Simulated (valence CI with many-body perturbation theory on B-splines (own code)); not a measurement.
**E1 transitions of Fl33+**

Level of theory: valence CI with perturbative core correlation (CI+MBPT): three valence electrons over a frozen Dirac-Fock core [Xe] 4f14 5d10, a basis of 7 s, 7 p, 7 d, 7 f, 4 g, 2 h functions for each j, with the one-electron correlation potential Σ1 (screened to all orders), the two-electron term Σ2, the three-electron term Σ3, Breit, model QED; selected single and double excitations, second order for the rest, scaled by the run's own slope (own B-spline code, finite nucleus).

No measured spectrum was set against this ion. As an estimate, large intervals hold to a few tenths of a per cent, small ones and those within an open d or f shell to about a per cent. Excitations out of the core, of the other parity, are not computed and may begin above about 169 eV (a cautious bound); beyond it only levels of the ground parity were kept, without lifetimes. The start configuration was taken from a lighter ion of the sequence.

Lines 51 to 100 of 545 in falling wavelength, among levels below 1362100 cm⁻¹, chosen from the strongest by gf and those to the six lowest levels. Wavelengths and rates use the calculated energies. Electric multipoles are in the length gauge, E1 and E2 with the static RPA response of the core. Weak lines are less certain than strong ones. Lines between different terms over intervals too small for the method are left out, as are lines whose strength nearly cancels.

Levels are named by their leading jj configuration (3d3/2^4 stands for four electrons in 3d with j = 3/2), which in mixed levels can hold well under half, so a name can repeat and another be missing. Letters in brackets count levels of one name in rising energy.

```csv
λ vac (Å),Upper,Lower,A (s⁻¹),log gf,Branch %
367.5,(5f5/2 5f7/2 6s) J=7/2 [b],(5f5/2^3) J=9/2,8.59e+05,-3.86,55.3
366.8,(5f5/2 5f7/2 6s) J=3/2 [b],(5f5/2^3) J=3/2,1.12e+06,-4.05,31.3
365.7,(5f7/2^2 6s) J=5/2,(5f5/2^2 5f7/2) J=5/2 [a],3.60e+05,-4.36,17.4
354.4,(5f5/2 5f7/2 6s) J=1/2,(5f5/2^3) J=3/2,8.06e+05,-4.52,21.4
353.7,(5f7/2^2 6s) J=3/2,(5f5/2^2 5f7/2) J=5/2 [a],3.45e+05,-4.59,8.6
353.6,(5f7/2^2 6s) J=11/2,(5f5/2^2 5f7/2) J=11/2 [a],1.78e+05,-4.40,7.7
342.1,(5f5/2 5f7/2 6s) J=11/2 [b],(5f5/2^3) J=9/2,7.39e+04,-4.81,7.5
323.1,(5f7/2^2 6s) J=7/2,(5f5/2^3) J=5/2,6.06e+02,-7.12,0.0
307.9,(5f7/2^2 6s) J=5/2,(5f5/2^3) J=5/2,7.46e+03,-6.20,0.4
302.0,(5f5/2 6s 6p1/2) J=7/2,(5f7/2 6s^2) J=7/2,3.00e+07,-2.48,0.3
301.0,(5f5/2 5f7/2 6p1/2) J=11/2 [a],(5f7/2^2 6s) J=11/2,4.71e+07,-2.12,0.2
300.9,(5f5/2^2 6p1/2) J=9/2,(5f5/2 5f7/2 6s) J=9/2 [b],4.80e+07,-2.19,0.3
300.4,(5f5/2 5f7/2 6p1/2) J=9/2 [a],(5f7/2^2 6s) J=11/2,3.63e+07,-2.31,0.2
299.3,(5f7/2^2 6s) J=3/2,(5f5/2^3) J=5/2,1.02e+05,-5.26,2.5
293.1,(5f5/2 5f7/2 6p1/2) J=5/2 [a],(5f7/2^2 6s) J=7/2,6.72e+07,-2.28,0.3
291.1,(5f7/2^2 6s) J=5/2,(5f5/2^3) J=3/2,4.53e+03,-6.46,0.2
290.8,(5f5/2^2 6p1/2) J=9/2,(5f5/2 5f7/2 6s) J=9/2 [a],4.76e+07,-2.22,0.3
290.2,(5f5/2^2 6p1/2) J=3/2,(5f5/2 5f7/2 6s) J=5/2 [b],5.14e+07,-2.59,0.3
290.2,(5f7/2^2 6s) J=9/2,(5f5/2^3) J=9/2,2.08e+04,-5.58,2.6
283.5,(5f5/2^2 6p1/2) J=7/2,(5f5/2 5f7/2 6s) J=9/2 [b],6.86e+07,-2.18,0.3
283.4,(5f7/2^2 6s) J=3/2,(5f5/2^3) J=3/2,2.88e+04,-5.86,0.7
283.2,(5f5/2 5f7/2 6p1/2) J=7/2 [b],(5f7/2^2 6s) J=7/2,3.38e+07,-2.49,0.2
283.0,(5f5/2^2 6p1/2) J=5/2,(5f5/2 5f7/2 6s) J=5/2 [a],6.41e+07,-2.34,0.3
281.2,(5f7/2^2 6s) J=11/2,(5f5/2^3) J=9/2,2.19e+03,-6.51,0.1
280.7,(5f7/2^2 6s) J=7/2,(5f5/2^3) J=9/2,9.45e+02,-7.05,0.0
276.5,(5f5/2^2 6p1/2) J=1/2,(5f5/2 5f7/2 6s) J=1/2,2.34e+08,-2.27,1.2
274.5,(5f5/2^2 6p1/2) J=7/2,(5f5/2 5f7/2 6s) J=9/2 [a],5.56e+07,-2.30,0.3
274.3,(5f5/2 5f7/2 6p1/2) J=13/2,(5f7/2^2 6s) J=11/2,2.08e+07,-2.48,0.1
274.2,(5f5/2 6p1/2^2) J=5/2,(5f7/2 6s 6p1/2) J=7/2 [b],4.78e+07,-2.49,0.1
274.0,(5f5/2^2 6p1/2) J=3/2,(5f5/2 5f7/2 6s) J=5/2 [a],1.24e+08,-2.25,0.6
273.7,(5f5/2 6p1/2^2) J=5/2,(5f7/2 6s 6p1/2) J=5/2,7.71e+07,-2.28,0.2
269.1,(5f5/2 5f7/2 6p1/2) J=11/2 [b],(5f7/2^2 6s) J=11/2,3.57e+07,-2.33,0.2
265.1,(5f5/2 5f7/2 6p1/2) J=13/2,(5f7/2^2 6s) J=13/2,7.77e+07,-1.94,0.4
259.3,(5f5/2 6s 6p1/2) J=5/2 [a],(5f5/2 6s^2) J=5/2,6.84e+08,-1.38,87.6
255.3,(5f7/2 6s 6p1/2) J=7/2 [a],(5f7/2 6s^2) J=7/2,5.35e+08,-1.38,79.2
252.4,(5f5/2 5f7/2 6p1/2) J=9/2 [a],(5f5/2 5f7/2 6s) J=11/2 [b],2.01e+08,-1.72,1.0
252.0,(5f5/2 5f7/2 6p1/2) J=5/2 [a],(5f5/2 5f7/2 6s) J=3/2 [b],4.02e+08,-1.64,2.0
251.5,(5f5/2 6p1/2^2) J=5/2,(5f7/2 6s 6p1/2) J=7/2 [a],4.89e+07,-2.56,0.1
251.0,(5f7/2^2 6s) J=1/2,(5f5/2^3) J=3/2,1.40e+02,-8.58,0.0
248.0,(5f5/2 5f7/2 6p1/2) J=11/2 [a],(5f5/2 5f7/2 6s) J=13/2,2.08e+08,-1.64,1.1
246.9,(5f5/2 5f7/2 6p1/2) J=7/2 [a],(5f5/2 5f7/2 6s) J=5/2 [b],6.09e+08,-1.35,3.1
245.5,(5f5/2 5f7/2 6p1/2) J=3/2 [a],(5f5/2 5f7/2 6s) J=1/2,1.14e+09,-1.39,5.8
244.1,(5f5/2 5f7/2 6p1/2) J=5/2 [a],(5f5/2 5f7/2 6s) J=3/2 [a],4.88e+08,-1.58,2.5
242.9,(5f5/2 5f7/2 6p1/2) J=9/2 [b],(5f5/2 5f7/2 6s) J=11/2 [b],4.73e+07,-2.38,0.2
242.1,(5f5/2 6s 6p1/2) J=7/2,(5f5/2 6s^2) J=5/2,8.57e+09,-0.22,89.4
240.3,(5f5/2 5f7/2 6p1/2) J=1/2,(5f5/2 5f7/2 6s) J=1/2,2.20e+09,-1.42,11.3
240.2,(5f5/2 5f7/2 6p1/2) J=9/2 [a],(5f5/2 5f7/2 6s) J=7/2 [b],2.28e+09,-0.70,11.5
238.7,(5f5/2^2 6p1/2) J=9/2,(5f5/2^2 6s) J=9/2,7.37e+09,-0.20,39.4
238.6,(5f7/2 6s 6p1/2) J=9/2,(5f7/2 6s^2) J=7/2,8.97e+09,-0.12,92.3
238.1,(5f5/2 6s 6p1/2) J=3/2,(5f5/2 6s^2) J=5/2,8.68e+09,-0.53,90.1
```

Run time: the run behind this took 83 s of wall time on one thread of Intel Xeon at 2.3 GHz. The host was shared with other jobs.
